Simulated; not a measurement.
Input:

Input:
```yaml
crystal:
  periodic: [false, false, false]
  atoms:
    - {symbol: Se, position_ang: [-0.07086535, 0.13535602, 0.33303980]}
    - {symbol: F, position_ang: [-1.10807651, -0.97583972, -0.34682015]}
    - {symbol: F, position_ang: [0.03071973, 1.16255553, -0.97360251]}
    - {symbol: F, position_ang: [1.34507034, -0.69806079, 0.06227231]}
basis:
  gaussian:
    orbitals: def2-TZVPD
hamiltonian:
  xc: {name: SVWN5}
total_charge: 1
magnetization: {spin_polarized: true, initial_magnetization: 2}
```

**Question.** Which total energy does the run end on?

**Answer.** -2695.33876 Eh (SVWN5/def2-TZVPD). The basis has 177 functions.

This state (charge 1, triplet) is run at the relaxed geometry of the species with charge 1 and multiplicity 1, and is a spin state other than that species' own.
